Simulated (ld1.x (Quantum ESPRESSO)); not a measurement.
nitrogen: PAW pseudisation with LDA (PZ), scalar-relativistic reference atom.

The input file (ld1.x (Quantum ESPRESSO) 7.5):

```
&input
   title='N', zed=7., rel=1, dft='PZ', iswitch=3,
   config='[He] 2s2 2p1 3d-2',
   nld=3, rlderiv=1.55, eminld=-6.0, emaxld=5.0, deld=0.02
 /
 &inputp
   pseudotype=3, lpaw=.true., tm=.true., lloc=-1, rcloc=0.85,
   nlcc=.true.,
   which_augfun='PSQ', rmatch_augfun_nc=.true.,
   file_pseudopw='N.UPF', file_wfcaegen='ae.wfc', file_wfcncgen='nc.wfc', file_beta='beta', file_chi='chi', file_wfcusgen='us.wfc'
 /
6
2S  1  0   2.00   0.00  0.80  1.00  0.0
2S  1  0   0.00  -1.80  0.80  1.00  0.0
2P  2  1   1.00   0.00  1.10  1.40  0.0
2P  2  1   0.00  -2.25  1.10  1.40  0.0
3D  3  2  -2.00  -0.10  1.00  1.15  0.0
3D  3  2  -2.00   0.90  1.00  1.15  0.0
 &test
   configts(1)='2s2 2p1'
 /
```

Command:

```bash
ld1.x < N.in > N.out
```

Resulting log (shortened: banner, matrices, multipoles, cross overlaps and the repeated all-electron block are left out):

```
Program LD1 v.7.5
     --------------------------- All-electron run ----------------------------

     N
     scalar relativistic calculation

     atomic number is  7.00
     dft =PZ   lsd =0 sic =0 latt =0  beta=0.20 tr2=1.0E-14
     Exchange-correlation= PZ
                           (   1   1   0   0   0   0   0)
     mesh =1085 r(mesh) =  99.89202 a.u. xmin = -7.00 dx = 0.01250
     1 Ry =  13.60569312 eV, c = 137.03599908

     n l     nl                  e(Ry)          e(Ha)          e(eV)
     1 0     1S 1( 2.00)       -30.9161       -15.4581      -420.6352
     2 0     2S 1( 2.00)        -3.5936        -1.7968       -48.8932
     2 1     2P 1( 1.00)        -2.7647        -1.3824       -37.6157

     final scf error:  7.2E-15 reached in  28 iterations

     Etot =    -104.969172 Ry,     -52.484586 Ha,   -1428.178337 eV

     Ekin =     104.623826 Ry,      52.311913 Ha,    1423.479675 eV
     Encl =    -235.584813 Ry,    -117.792407 Ha,   -3205.294671 eV
     Eh   =      36.550515 Ry,      18.275258 Ha,     497.295091 eV
     Exc  =     -10.558700 Ry,      -5.279350 Ha,    -143.658432 eV

     normalization and overlap integrals

     s(1S/1S) =  1.000000  <r> =   0.2309  <r2> =    0.0721  r(max) =   0.1483
     s(2S/2S) =  1.000000  <r> =   1.1763  <r2> =    1.6392  r(max) =   0.9551
     s(2P/2P) =  1.000000  <r> =   1.1355  <r2> =    1.5975  r(max) =   0.8535

     ------------------------ End of All-electron run ------------------------

     --------------------- Generating PAW atomic setup --------------------

      Generating local potential from pseudized AE potential:
      Matching radius rcloc =   0.8500

      Local pseudo, rcloc= 0.843 Estimated cut-off energy=    32.20 Ry

      Computing core charge for nlcc:

       r > 0.45 : true rho core
       r < 0.45 : rho core = a sin(br)/r    a=   5.94  b=   5.86

      Integrated core pseudo-charge :   0.63
      Wfc-us  2S rcutus= 1.004  Estimated cut-off energy=    44.57 Ry
      Wfc-us  2S rcutus= 1.004  Estimated cut-off energy=    48.07 Ry
      Wfc-us  2P rcutus= 1.390  Estimated cut-off energy=    40.87 Ry
      Wfc-us  2P rcutus= 1.390  Estimated cut-off energy=    43.34 Ry
      Wfc-us  3D rcutus= 1.138  Estimated cut-off energy=    80.53 Ry
      Wfc-us  3D rcutus= 1.138  Estimated cut-off energy=    81.60 Ry

     Required augmentation: PSQ   radius:    1.400000

     Q pseudized with Bessel functions
     Expected ecutrho=     409.5368 due to l1=  2   l2=  2

     Estimated PAW energy =  -23.635874 Ryd

     ------------------- End of pseudopotential generation -------------------

     Computing logarithmic derivative in   1.54552
     Computing logarithmic derivative in   1.54552
     Computing the partial wave expansion
     R is outside the sphere for l=    0 j= 0.00
     R is outside the sphere for l=    0 j= 0.00
     R is outside the sphere for l=    1 j= 0.00
     R is outside the sphere for l=    1 j= 0.00
     R is outside the sphere for l=    2 j= 0.00
     R is outside the sphere for l=    2 j= 0.00

     ---------------------- Testing the pseudopotential ----------------------

     N
     scalar relativistic calculation

     atomic number is  7.00   valence charge is  5.00
     dft = SLA  PZ   NOGX NOGC   lsd =0 sic =0 latt =0  beta=0.20 tr2=1.0E-14
     mesh =1085 r(mesh) =  99.89202 xmin = -7.00 dx = 0.01250

     n l     nl             e AE (Ry)        e PS (Ry)    De AE-PS (Ry)
     1 0     2S   1( 2.00)       -3.59359       -3.59361        0.00003
     2 1     2P   1( 1.00)       -2.76470       -2.76471        0.00001

     eps = 4.5E-17  iter =  4

     Etot =    -104.969172 Ry,     -52.484586 Ha,   -1428.178337 eV
     Etotps =   -23.635931 Ry,     -11.817965 Ha,    -321.583223 eV

     Ekin =      17.342714 Ry,       8.671357 Ha,     235.959645 eV
     Encl =     -37.440326 Ry,     -18.720163 Ha,    -509.401584 eV
     Ehrt =       7.020375 Ry,       3.510187 Ha,      95.517066 eV
     Ecxc =     -10.558694 Ry,      -5.279347 Ha,    -143.658351 eV
     (Ecc =      -1.008622 Ry,      -0.504311 Ha,     -13.723000 eV)

     ---------------------- End of pseudopotential test ----------------------
```

The ghost test of this file was not conclusive. Its overlap operator is not positive definite in a basis up to 400 Ry (lowest eigenvalue d -0.32), so the file is unfit for use: the generalised eigenproblem breaks down once the basis is large enough, and its test numbers describe a broken file.

Generation and configuration tests took about 0.62 s on one core of a shared server CPU.

Transferability test of the new file with ld1.x, input:

```
&input
   title='N', zed=7., rel=1, dft='PZ', iswitch=2,
   config='[He] 2s2 2p1 3d-2'
 /
 &test
   file_pseudo='N.UPF', nconf=10,
   configts(1)='2s2 2p1',
   configts(2)='2s2 2p3',
   configts(3)='2s2 2p2',
   configts(4)='2s2 2p0',
   configts(5)='2s1 2p3',
   configts(6)='2s1 2p4',
   configts(7)='2s0 2p5',
   configts(8)='2s2 2p3.3',
   configts(9)='2s2 2p1', lsdts(9)=1,
   configts(10)='2s2 2p3', lsdts(10)=1
 /
```

```bash
ld1.x < N.test.in > N.test.out
```

Pseudopotential blocks of its output, shortened (energy terms left out):

```
     ---------------------- Testing the pseudopotential ----------------------

     n l     nl             e AE (Ry)        e PS (Ry)    De AE-PS (Ry)
     1 0     2S   1( 2.00)       -3.59359       -3.59361        0.00003
     2 1     2P   1( 1.00)       -2.76470       -2.76471        0.00001

     eps = 4.5E-17  iter =  4

     Etot =    -104.969172 Ry,     -52.484586 Ha,   -1428.178337 eV
     Etotps =   -23.635931 Ry,     -11.817965 Ha,    -321.583223 eV

     ---------------------- End of pseudopotential test ----------------------
```

The test run then stopped with an error in new_paw_hamiltonian: “negative rho”.
